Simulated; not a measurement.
Compare A (`C[SiH2]C[SiH2]F`) with its isomer B (`C[SiH2][SiH](C)F`).

Computed with an electronic-structure code on PBE0-D4/def2-TZVP structures; ΔE is electronic, products minus reactants. CBS: MP2 limit from def2 TZ/QZ plus the TZ coupled-cluster correction, frozen cores. DFT in def2-TZVPP. Each species was taken in one conformer, which may not be the lowest.

A:

Z-matrix (Å, degrees):
```
C
Si 1 1.869
H 1 1.093 2 110.9
H 1 1.092 2 110.8 3 -120.0
H 1 1.093 2 110.9 3 120.1
C 2 1.878 1 111.3 3 -60.1
H 2 1.490 1 109.9 3 179.0
H 2 1.490 1 109.9 3 60.8
Si 6 1.850 2 115.1 1 179.9
H 6 1.096 2 108.4 1 -58.2
H 6 1.096 2 108.4 1 58.0
F 9 1.605 6 110.0 2 179.9
H 9 1.484 6 111.2 2 61.5
H 9 1.484 6 111.2 2 -61.6
```

B:

Z-matrix (Å, degrees):
```
C
Si 1 1.876
H 1 1.092 2 110.9
H 1 1.092 2 110.5 3 120.1
H 1 1.092 2 110.7 3 -120.2
Si 2 2.346 1 112.0 3 -179.5
H 2 1.493 1 110.4 3 60.5
H 2 1.492 1 110.4 3 -57.7
F 6 1.614 2 108.2 1 55.5
C 6 1.861 2 113.4 1 176.0
H 6 1.492 2 110.5 1 -60.4
H 10 1.093 6 110.8 2 -178.1
H 10 1.092 6 111.3 2 -57.3
H 10 1.094 6 110.0 2 62.4
```

Q: Which isomer does CCSD(T)/CBS put lower? Give the gap. (Best estimate.)

A: the program gave: A, by 3.8 kcal/mol.

Q: Give E(B) − E(A) in kcal/mol with CCSD(T)/def2-SVP, PBE0-D4, BLYP-D4, MP2/def2-TZVPP, HF/def2-TZVPP, CCSD(T)/def2-TZVPP, ωB97M-V. (Estimate.)

A: Computed: CCSD(T)/def2-SVP 3.5, PBE0-D4 1.2, BLYP-D4 1.4, MP2/def2-TZVPP 5.6, HF/def2-TZVPP 4.9, CCSD(T)/def2-TZVPP 4.0, ωB97M-V 4.5. None reverses the order clearly.

Q: Does the order hold for the free energy at 298.15 K (harmonic terms from PBE0-D4)? (Best estimate.)

A: the program gave: Yes: G(B) − G(A) = +4.8 kcal/mol, for one conformer each. Modes under 60 cm⁻¹, often nearly free rotors, make the harmonic entropy too high.

Largest T1 diagnostic: 0.011.

Leaving LDA and LC-ωPBE aside and taking each functional with its dispersion term where it has one, the values, not all of them listed here, spread over 4.5 kcal/mol, from PBE-D4 to ωB97M-V. LDA lies +1.2 kcal/mol from PBE without D4. From PBE to PBE0 (25 % exact exchange), in def2-TZVPP and without D4, E(B) − E(A) moves by +1.3 kcal/mol.

Wall times of runs on species here (14 atoms): BLYP-D4/def2-TZVPP single point (2 runs), 1.2 to 2.3 s each; LC-wPBE/def2-TZVPP single point (2 runs), 1.8 to 2.8 s each; CCSD(T)/def2-SVP single point (2 runs), 3.3 to 7 s each; B97M-V/def2-TZVPP single point (2 runs), 4.7 to 7.5 s each; PBE0-D4/def2-TZVP relaxation (2 runs), 13 to 18 s each; CCSD(T)/def2-TZVPP single point (2 runs), 4.3 to 6.8 min each. They ran on 4 threads of AMD EPYC 9R45 or Intel Xeon Platinum 8488C. The hosts were shared, so the times are rough. The program was a development build.
